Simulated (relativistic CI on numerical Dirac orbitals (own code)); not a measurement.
**Line list: Electric-dipole lines, Cm67+**

Method of calculation: Dirac-Coulomb-Breit CI, orbitals from a KLI potential per configuration, model QED (radiative potential, 1s self-energy scaled to tabulated hydrogen-like ionisation energies), unscaled Slater integrals (own radial code, finite nucleus).

Configurations in the expansion (outside the closed core [Ar]): 3d10.4s, 3d10.4p, 3d10.4d, 3d10.4f, 3d10.5s, 3d10.5p, 3d10.5d, 3d10.5f, 3d10.5g, 3d9.4s2, 3d10.6s, 3d10.6p, 3d10.6d, 3d10.6f, 3d9.4s.4p, 3d10.7s, 3d9.4s.4d, 3d10.8s, 3d9.4s.4f, 3d9.4s.5s, 3d9.4s.5p, 3d9.4s.5d, 3d9.4s.5f. Double excitations out of closed p, d and f shells are left out; levels of such configurations are missing from the list, as are those of other unlisted configurations, and high levels can miss mixing partners.

| λ vac (Å) | Lower | Upper | A (s⁻¹) | gf | Branching (%) |
| --- | --- | --- | --- | --- | --- |
| 2.8812 | 3d10.4s 2S_1/2 [1] | 3d9.4s.4f 2P°_3/2 [122] | 1.12e+15 | 5.57e+00 | 99.9 |
| 2.8835 | 3d10.4s 2S_1/2 [1] | 3d9.4s.4f 2P°_1/2 [120] | 1.27e+15 | 3.16e+00 | 99.9 |
| 2.8892 | 3d10.4s 2S_1/2 [1] | 3d9.4s.4f 2P°_3/2 [115] | 1.42e+14 | 7.09e-01 | 99.6 |
| 3.0244 | 3d10.4s 2S_1/2 [1] | 3d9.4s.4f 2P°_1/2 [107] | 8.53e+14 | 2.34e+00 | 99.9 |
| 3.0249 | 3d10.4s 2S_1/2 [1] | 3d9.4s.4f 2P°_3/2 [106] | 8.69e+14 | 4.77e+00 | 99.9 |
| 4.8936 | 3d10.4d 2D_5/2 [5] | 3d10.6f 2F°_7/2 [33] | 3.40e+13 | 9.77e-01 | 70.2 |
| 6.4467 | 3d10.4p 2P°_3/2 [3] | 3d10.5d 2D_5/2 [12] | 2.81e+13 | 1.05e+00 | 89.3 |
| 6.8788 | 3d10.4d 2D_3/2 [4] | 3d10.5f 2F°_5/2 [13] | 5.22e+13 | 2.22e+00 | 92.2 |
| 7.1491 | 3d10.4d 2D_5/2 [5] | 3d10.5f 2F°_7/2 [14] | 5.67e+13 | 3.47e+00 | 99.3 |
| 7.9634 | 3d10.4f 2F°_5/2 [6] | 3d10.5g 2G_7/2 [15] | 9.78e+13 | 7.44e+00 | 96.2 |
| 8.0604 | 3d10.4f 2F°_7/2 [7] | 3d10.5g 2G_9/2 [16] | 9.99e+13 | 9.73e+00 | 99.8 |
| 13.036 | 3d10.5d 2D_3/2 [11] | 3d10.6f 2F°_5/2 [32] | 1.23e+13 | 1.87e+00 | 25.1 |
| 13.492 | 3d10.5d 2D_5/2 [12] | 3d10.6f 2F°_7/2 [33] | 1.38e+13 | 3.01e+00 | 28.4 |
| 19.463 | 3d9.4s.4p 2F°_5/2 [27] | 3d9.4s.4d 2G_7/2 [72] | 6.21e+12 | 2.82e+00 | 98.3 |
| 19.486 | 3d9.4s.4p 2F°_7/2 [19] | 3d9.4s.4d 2G_9/2 [51] | 6.20e+12 | 3.53e+00 | 98.8 |
| 19.561 | 3d10.4p 2P°_1/2 [2] | 3d10.4d 2D_3/2 [4] | 6.26e+12 | 1.44e+00 | 99.0 |
| 21.429 | 3d9.4s2 2D_5/2 [17] | 3d9.4s.4p 2D°_5/2 [41] | 7.02e+12 | 2.90e+00 | 99.7 |
| 21.552 | 3d9.4s2 2D_5/2 [17] | 3d9.4s.4p 2P°_3/2 [40] | 6.99e+12 | 1.95e+00 | 22.5 |
| 21.572 | 3d9.4s2 2D_3/2 [24] | 3d9.4s.4p 2F°_5/2 [56] | 6.92e+12 | 2.90e+00 | 99.7 |
| 21.601 | 3d9.4s2 2D_5/2 [17] | 3d9.4s.4p 2F°_7/2 [39] | 6.94e+12 | 3.88e+00 | 99.6 |
| 21.908 | 3d10.4s 2S_1/2 [1] | 3d10.4p 2P°_3/2 [3] | 4.67e+12 | 1.34e+00 | 100.0 |
| 39.042 | 3d10.4d 2D_3/2 [4] | 3d10.4f 2F°_5/2 [6] | 7.19e+11 | 9.85e-01 | 96.8 |
| 40.183 | 3d10.4p 2P°_3/2 [3] | 3d10.4d 2D_5/2 [5] | 9.52e+11 | 1.38e+00 | 99.7 |
| 40.821 | 3d10.5p 2P°_1/2 [9] | 3d10.5d 2D_3/2 [11] | 1.96e+12 | 1.95e+00 | 8.3 |
| 45.557 | 3d10.5s 2S_1/2 [8] | 3d10.5p 2P°_3/2 [10] | 1.42e+12 | 1.77e+00 | 7.7 |
| 47.594 | 3d10.4d 2D_5/2 [5] | 3d10.4f 2F°_7/2 [7] | 4.28e+11 | 1.16e+00 | 99.9 |
| 73.452 | 3d10.6p 2P°_1/2 [23] | 3d10.6d 2D_3/2 [29] | 7.52e+11 | 2.43e+00 | 3.1 |
| 82.724 | 3d10.5p 2P°_3/2 [10] | 3d10.5d 2D_5/2 [12] | 3.10e+11 | 1.91e+00 | 1.0 |
| 84.880 | 3d10.5d 2D_3/2 [11] | 3d10.5f 2F°_5/2 [13] | 2.48e+11 | 1.61e+00 | 0.4 |
| 103.66 | 3d10.5d 2D_5/2 [12] | 3d10.5f 2F°_7/2 [14] | 1.47e+11 | 1.89e+00 | 0.3 |

Terms are leading LS components. Brackets give the number of a level in order of energy, since labels repeat. The list gives strong lines, with weight on those to low levels, without lines whose two gauges differ by over a factor of 2.5, among the lowest 131 of 227 levels, so that lines to higher ones, which can be the strongest, are missing. Levels whose partners in the same complex of configurations lie outside the list can be far off, and so can their lines. Rates are taken at the computed energies, electric ones in the length gauge.

At this charge energies of transitions that change n are usually good to better than 1 %, and those within a shell (Δn = 0) to a few per cent.

From the table, what is the radiative lifetime of 3d10.6f 2F°_7/2?

The listed rates from this level add up to about 4.78e+13 s⁻¹, 99 % of its decay; with all channels τ = 2.06e-14 s.

LS names give the leading component of a level, which can be under half, so a name can repeat, a term be missing and a line seem to break the LS rules.

The calculation behind this needed 1.6 s of wall time on one thread of Arm Neoverse V1. The host was shared with other jobs.
